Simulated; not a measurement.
**Nudged elastic band run: C₃H₁₂BN**

Input:

```yaml
crystal:
  periodic: [false, false, false]
  atoms:
    - { symbol: B, position_ang: [-1.604649, 0.015386, 0.270214] }
    - { symbol: "N", position_ang: [-0.780908, 0.654588, -0.648305] }
    - { symbol: C, position_ang: [-0.436341, 0.086408, -1.946306] }
    - { symbol: C, position_ang: [-0.189566, 1.96714, -0.416238] }
    - { symbol: H, position_ang: [-2.055053, -1.051124, 0.005846] }
    - { symbol: H, position_ang: [-1.84549, 0.545686, 1.305109] }
    - { symbol: H, position_ang: [1.098937, -1.128952, 1.181317] }
    - { symbol: C, position_ang: [1.611334, -1.792564, 1.870816] }
    - { symbol: H, position_ang: [-0.897955, -0.886238, -2.054663] }
    - { symbol: H, position_ang: [-0.7819, 0.730563, -2.754487] }
    - { symbol: H, position_ang: [0.642879, -0.024853, -2.045322] }
    - { symbol: H, position_ang: [0.897493, 1.915727, -0.466745] }
    - { symbol: H, position_ang: [-0.526058, 2.681224, -1.167481] }
    - { symbol: H, position_ang: [-0.47583, 2.330155, 0.562095] }
    - { symbol: H, position_ang: [0.896654, -2.188211, 2.585522] }
    - { symbol: H, position_ang: [2.062279, -2.611515, 1.320276] }
    - { symbol: H, position_ang: [2.384275, -1.243318, 2.39845] }
basis:
  gaussian: { orbitals: "6-31G" }
hamiltonian:
  xc: { name: BHLYP }
neb:
  order_check: false
  images: 8
  f_tol: 0.03
  max_iterations: 60
  climbing: false
  final_atoms:
    - { symbol: B, position_ang: [-0.50938674, -0.35668637, 0.96318887] }
    - { symbol: "N", position_ang: [0.24925185, 0.54474468, -0.23319016] }
    - { symbol: C, position_ang: [0.34887489, -0.19913412, -1.50981924] }
    - { symbol: C, position_ang: [-0.43797609, 1.84415206, -0.40910687] }
    - { symbol: H, position_ang: [-1.60305386, -0.58023275, 0.4931851] }
    - { symbol: H, position_ang: [-0.56780963, 0.41713164, 1.89298969] }
    - { symbol: H, position_ang: [1.18137009, 0.70862365, 0.12685167] }
    - { symbol: C, position_ang: [0.36968727, -1.66494582, 1.28274139] }
    - { symbol: H, position_ang: [0.91365566, -1.1067084, -1.35076547] }
    - { symbol: H, position_ang: [-0.65336578, -0.46311806, -1.82326979] }
    - { symbol: H, position_ang: [0.82759446, 0.40456819, -2.27613717] }
    - { symbol: H, position_ang: [0.04794035, 2.44305539, -1.17465406] }
    - { symbol: H, position_ang: [-1.46354715, 1.64628609, -0.69369189] }
    - { symbol: H, position_ang: [-0.4379974, 2.36976445, 0.53562936] }
    - { symbol: H, position_ang: [-0.07136808, -2.1744719, 2.14030041] }
    - { symbol: H, position_ang: [0.40284253, -2.39823105, 0.47341456] }
    - { symbol: H, position_ang: [1.40338863, -1.43469567, 1.56243158] }
  initial_path:
    images:
      - { positions_ang: [[-1.604649, 0.015386, 0.270214], [-0.780908, 0.654588, -0.648305], [-0.436341, 0.086408, -1.946306], [-0.189566, 1.96714, -0.416238], [-2.055053, -1.051124, 0.005846], [-1.84549, 0.545686, 1.305109], [1.098937, -1.128952, 1.181317], [1.611334, -1.792564, 1.870816], [-0.897955, -0.886238, -2.054663], [-0.7819, 0.730563, -2.754487], [0.642879, -0.024853, -2.045322], [0.897493, 1.915727, -0.466745], [-0.526058, 2.681224, -1.167481], [-0.47583, 2.330155, 0.562095], [0.896654, -2.188211, 2.585522], [2.062279, -2.611515, 1.320276], [2.384275, -1.243318, 2.39845]] }
      - { positions_ang: [[-1.43120956, -0.10732542, 0.3922374], [-0.59588548, 0.59557817, -0.60604539], [-0.37433354, 0.05452509, -1.91591294], [-0.1337069, 1.93404763, -0.39044424], [-1.93635449, -1.1137663, 0.07448393], [-1.716271, 0.47186175, 1.37194084], [0.98462703, -0.97496387, 1.02006266], [1.40711624, -1.69677418, 1.78847802], [-0.72044852, -0.94335957, -2.00882226], [-0.86094646, 0.62369683, -2.63163626], [0.63699225, 0.06005749, -2.13966315], [0.88041691, 1.99389943, -0.57490112], [-0.61122927, 2.58965955, -1.02999972], [-0.30325724, 2.27252312, 0.59965279], [0.73469804, -2.12618655, 2.51743778], [1.86609153, -2.49939029, 1.22149577], [2.17380147, -1.13398087, 2.3117339]] }
      - { positions_ang: [[-1.25777013, -0.23003683, 0.51426081], [-0.41086297, 0.53656833, -0.56378578], [-0.31232608, 0.02264218, -1.88551989], [-0.07784781, 1.90095526, -0.36465048], [-1.81765598, -1.17640859, 0.14312187], [-1.58705201, 0.3980375, 1.43877268], [0.87031706, -0.82097575, 0.85880832], [1.20289848, -1.60098437, 1.70614005], [-0.54294204, -1.00048115, -1.96298152], [-0.93999292, 0.51683066, -2.50878553], [0.63110549, 0.14496797, -2.2340043], [0.86334081, 2.07207186, -0.68305724], [-0.69640055, 2.4980951, -0.89251844], [-0.13068447, 2.21489124, 0.63721058], [0.57274208, -2.0641621, 2.44935355], [1.66990406, -2.38726558, 1.12271554], [1.96332795, -1.02464373, 2.2250178]] }
      - { positions_ang: [[-1.08433069, -0.35274825, 0.63628421], [-0.22584045, 0.4775585, -0.52152617], [-0.25031862, -0.00924073, -1.85512683], [-0.02198871, 1.86786289, -0.33885672], [-1.69895748, -1.23905089, 0.2117598], [-1.45783301, 0.32421325, 1.50560451], [0.75600709, -0.66698762, 0.69755398], [0.99868073, -1.50519455, 1.62380207], [-0.36543556, -1.05760272, -1.91714078], [-1.01903938, 0.40996449, -2.38593479], [0.62521874, 0.22987846, -2.32834545], [0.84626472, 2.1502443, -0.79121336], [-0.78157182, 2.40653065, -0.75503717], [0.04188829, 2.15725936, 0.67476837], [0.41078612, -2.00213766, 2.38126933], [1.47371659, -2.27514087, 1.02393531], [1.75285442, -0.9153066, 2.13830169]] }
      - { positions_ang: [[-0.91089125, -0.47545967, 0.75830761], [-0.04081793, 0.41854867, -0.47926656], [-0.18831116, -0.04112364, -1.82473378], [0.03387039, 1.83477052, -0.31306295], [-1.58025897, -1.30169318, 0.28039773], [-1.32861401, 0.250389, 1.57243635], [0.64169712, -0.51299949, 0.53629964], [0.79446297, -1.40940474, 1.5414641], [-0.18792907, -1.1147243, -1.87130004], [-1.09808584, 0.30309832, -2.26308406], [0.61933198, 0.31478894, -2.4226866], [0.82918863, 2.22841673, -0.89936949], [-0.86674309, 2.3149662, -0.61755589], [0.21446106, 2.09962747, 0.71232616], [0.24883016, -1.94011321, 2.3131851], [1.27752913, -2.16301617, 0.92515507], [1.5423809, -0.80596947, 2.05158559]] }
      - { positions_ang: [[-0.78919545, -0.51680104, 0.83530482], [0.07364427, 0.40634386, -0.43314268], [-0.10106495, -0.07285054, -1.77623525], [0.00626927, 1.82110519, -0.31227061], [-1.53003684, -1.24937193, 0.33454652], [-1.18664953, 0.23610519, 1.63775643], [0.65085635, -0.30882442, 0.41913682], [0.65650222, -1.39522494, 1.47612247], [0.013361, -1.13922101, -1.7930892], [-1.08380426, 0.17046709, -2.15961548], [0.63985592, 0.36250241, -2.44833273], [0.73479389, 2.28700877, -0.97802605], [-0.97090855, 2.1999731, -0.56491265], [0.21866468, 2.10402852, 0.70938553], [0.14127215, -1.93858664, 2.26371604], [1.0931473, -2.13931795, 0.83105936], [1.43339352, -0.82723365, 1.95869466]] }
      - { positions_ang: [[-0.71924327, -0.47677237, 0.86727583], [0.11754617, 0.44094406, -0.38315455], [0.01142001, -0.10442143, -1.70963125], [-0.10479207, 1.82686691, -0.33647967], [-1.5482911, -1.08208714, 0.37420617], [-1.03193955, 0.2813618, 1.70156474], [0.78348479, -0.0544624, 0.34606554], [0.58479848, -1.46265516, 1.4277772], [0.23843466, -1.13109286, -1.68250827], [-0.97619464, 0.0120708, -2.07552906], [0.68679056, 0.37301885, -2.40528384], [0.56308051, 2.32602043, -1.02718305], [-1.0940682, 2.06155135, -0.59710746], [0.05449916, 2.17046251, 0.66594649], [0.08811209, -1.99755796, 2.23286213], [0.9205711, -2.20404622, 0.74164816], [1.4258923, -0.97909916, 1.85962889]] }
      - { positions_ang: [[-0.64929109, -0.43674371, 0.89924685], [0.16144806, 0.47554427, -0.33316642], [0.12390497, -0.13599233, -1.64302725], [-0.21585341, 1.83262863, -0.36068874], [-1.56654535, -0.91480234, 0.41386581], [-0.87722958, 0.32661841, 1.76537306], [0.91611322, 0.19989961, 0.27299425], [0.51309475, -1.53008538, 1.37943193], [0.46350833, -1.1229647, -1.57192733], [-0.86858502, -0.14632549, -1.99144263], [0.73372519, 0.3835353, -2.36223495], [0.39136712, 2.36503208, -1.07634005], [-1.21722785, 1.92312959, -0.62930227], [-0.10966636, 2.23689649, 0.62250745], [0.03495204, -2.05652927, 2.20200823], [0.74799491, -2.2687745, 0.65223696], [1.41839108, -1.13096466, 1.76056312]] }
      - { positions_ang: [[-0.57933892, -0.39671504, 0.93121786], [0.20534996, 0.51014447, -0.28317829], [0.23638993, -0.16756322, -1.57642324], [-0.32691475, 1.83839034, -0.3848978], [-1.58479961, -0.74751755, 0.45352546], [-0.7225196, 0.37187503, 1.82918137], [1.04874166, 0.45426163, 0.19992296], [0.44139101, -1.5975156, 1.33108666], [0.68858199, -1.11483655, -1.4613464], [-0.7609754, -0.30472177, -1.90735621], [0.78065982, 0.39405175, -2.31918606], [0.21965374, 2.40404373, -1.12549705], [-1.3403875, 1.78470784, -0.66149708], [-0.27383188, 2.30333047, 0.5790684], [-0.01820802, -2.11550059, 2.17115432], [0.57541872, -2.33350277, 0.56282576], [1.41088985, -1.28283016, 1.66149735]] }
      - { positions_ang: [[-0.50938674, -0.35668637, 0.96318887], [0.24925185, 0.54474468, -0.23319016], [0.34887489, -0.19913412, -1.50981924], [-0.43797609, 1.84415206, -0.40910687], [-1.60305386, -0.58023275, 0.4931851], [-0.56780963, 0.41713164, 1.89298969], [1.18137009, 0.70862365, 0.12685167], [0.36968727, -1.66494582, 1.28274139], [0.91365566, -1.1067084, -1.35076547], [-0.65336578, -0.46311806, -1.82326979], [0.82759446, 0.40456819, -2.27613717], [0.04794035, 2.44305539, -1.17465406], [-1.46354715, 1.64628609, -0.69369189], [-0.4379974, 2.36976445, 0.53562936], [-0.07136808, -2.1744719, 2.14030041], [0.40284253, -2.39823105, 0.47341456], [1.40338863, -1.43469567, 1.56243158]] }
```

Command:

```bash
$ dft run input.yaml --threads 1 --pin off --max-ram 2048MiB --backend cpu --events-out ev --progress --plain --runs-dir out
```

Output, in part (warnings, iteration lines, the closing report on the highest movable image, with atoms numbered from 0):

```
NEB end point (image 0): max|allowed force component| = 2.415e-2 eV/Å (the criterion of neb.relax_end_points is 1.000e-2)
NEB end point (image 9): max|allowed force component| = 2.040e-2 eV/Å (the criterion of neb.relax_end_points is 1.000e-2)
NEB iter   1: max|band force component| = 4.898e0 eV/Å  barrier→ = 3.3800 eV  barrier← = 2.8589 eV  Δτ_max = 0.1997 Å  (233 SCF iters)
NEB iter   2: max|band force component| = 2.495e0 eV/Å  barrier→ = 2.7529 eV  barrier← = 2.2318 eV  Δτ_max = 0.2000 Å  (211 SCF iters)
NEB iter   3: max|band force component| = 5.633e0 eV/Å  barrier→ = 1.9621 eV  barrier← = 1.4410 eV  Δτ_max = 0.0996 Å  (210 SCF iters)
NEB iter   4: max|band force component| = 1.181e0 eV/Å  barrier→ = 1.9975 eV  barrier← = 1.4764 eV  Δτ_max = 0.1969 Å  (198 SCF iters)
NEB iter   5: max|band force component| = 3.475e-1 eV/Å  barrier→ = 2.1620 eV  barrier← = 1.6408 eV  Δτ_max = 0.0997 Å  (185 SCF iters)
NEB iter   6: max|band force component| = 3.850e-1 eV/Å  barrier→ = 1.8269 eV  barrier← = 1.3058 eV  Δτ_max = 0.0429 Å  (178 SCF iters)
NEB iter   7: max|band force component| = 3.411e-1 eV/Å  barrier→ = 1.7198 eV  barrier← = 1.1987 eV  Δτ_max = 0.0425 Å  (181 SCF iters)
NEB iter   8: max|band force component| = 1.188e-1 eV/Å  barrier→ = 1.6481 eV  barrier← = 1.1270 eV  Δτ_max = 0.0314 Å  (174 SCF iters)
NEB iter   9: max|band force component| = 4.472e-2 eV/Å  barrier→ = 1.6609 eV  barrier← = 1.1398 eV  Δτ_max = 0.0112 Å  (176 SCF iters)
NEB iter  10: max|band force component| = 3.244e-2 eV/Å  barrier→ = 1.6508 eV  barrier← = 1.1297 eV  Δτ_max = 0.0136 Å  (156 SCF iters)
NEB iter  11: max|band force component| = 2.902e-2 eV/Å  barrier→ = 1.6610 eV  barrier← = 1.1399 eV  Δτ_max = 0.0000 Å  (352 SCF iters)
Total energy: -5467.01146544 eV, -200.9089656813 hartree
Atom 0 at    -0.947552    -0.330849     0.568457 Å, force    -0.735152     0.793894    -0.830782 eV/Å
Atom 1 at    -0.258224     0.412056    -0.453683 Å, force    -0.905585     0.311731    -0.226536 eV/Å
Atom 2 at    -0.232813    -0.079085    -1.818599 Å, force    -0.161869     0.082570    -0.078514 eV/Å
Atom 3 at     0.034495     1.819524    -0.259759 Å, force    -0.161042     0.090024    -0.073683 eV/Å
Atom 4 at    -1.465090    -1.358194     0.285635 Å, force     0.038805    -0.022915    -0.028253 eV/Å
Atom 5 at    -1.238172     0.212812     1.579988 Å, force     0.042072     0.026423     0.009667 eV/Å
Atom 6 at     0.739331    -0.596894     0.598607 Å, force    -0.034064    -1.522941     1.847802 eV/Å
Atom 7 at     0.869035    -1.327115     1.458651 Å, force     0.928300    -0.038204    -0.113262 eV/Å
Atom 8 at    -0.149751    -1.162601    -1.829268 Å, force    -0.027228     0.067312     0.021809 eV/Å
Atom 9 at    -1.158795     0.198666    -2.314788 Å, force    -0.025875    -0.056825    -0.424772 eV/Å
Atom 10 at     0.601266     0.329542    -2.386502 Å, force     0.000766     0.038535     0.108924 eV/Å
Atom 11 at     0.864134     2.156030    -0.879251 Å, force    -0.020601    -0.113581    -0.015194 eV/Å
Atom 12 at    -0.845669     2.404733    -0.512198 Å, force     0.042966     0.426983    -0.027546 eV/Å
Atom 13 at     0.288525     2.012690     0.778965 Å, force    -0.039734    -0.025600    -0.056522 eV/Å
Atom 14 at     0.049815    -1.715805     2.073660 Å, force    -0.045301     0.542326    -0.647826 eV/Å
Atom 15 at     1.324069    -2.179610     0.983573 Å, force     0.541777    -0.361000     0.214788 eV/Å
Atom 16 at     1.525497    -0.795798     2.126610 Å, force     0.561765    -0.238733     0.319898 eV/Å
Dipole moment:     0.160118     0.119353    -0.173021 e Å
```

The forces met the threshold. Neighbouring images differ by up to 1.3 eV, so the band resolves the path poorly. No image climbed, so the highest image needn't sit at the top of the path. The orbitals stay closed-shell, which can raise the energy where a bond breaks towards radicals; this wasn't checked here. Limits of this set-up: no polarisation functions.

Final band (atoms are numbered from 1 in the order of the input):

| image | path coordinate (Å) | energy (eV) | H7–C8 (Å) | B1–C8 (Å) | N2–H7 (Å) |
| --- | --- | --- | --- | --- | --- |
| 0 | 0.00 | 0.00 | 1.09 | 4.02 | 3.17 |
| 1 | 0.92 | 0.01 | 1.08 | 3.64 | 3.08 |
| 2 | 1.83 | 0.07 | 1.08 | 3.24 | 2.73 |
| 3 | 2.75 | 0.31 | 1.08 | 2.86 | 2.33 |
| 4 | 3.67 | 1.66 | 1.14 | 2.25 | 1.77 |
| 5 | 4.58 | 1.55 | 1.83 | 1.74 | 1.05 |
| 6 | 5.50 | 0.63 | 2.43 | 1.61 | 1.01 |
| 7 | 6.42 | 0.59 | 2.50 | 1.61 | 1.01 |
| 8 | 7.33 | 0.54 | 2.62 | 1.61 | 1.01 |
| 9 | 8.25 | 0.52 | 2.76 | 1.61 | 1.01 |

The run took 4.1 min on 1 thread of Intel(R) Xeon(R) 6975P-C (Granite Rapids) (shared host), peak memory 0.18 GiB.
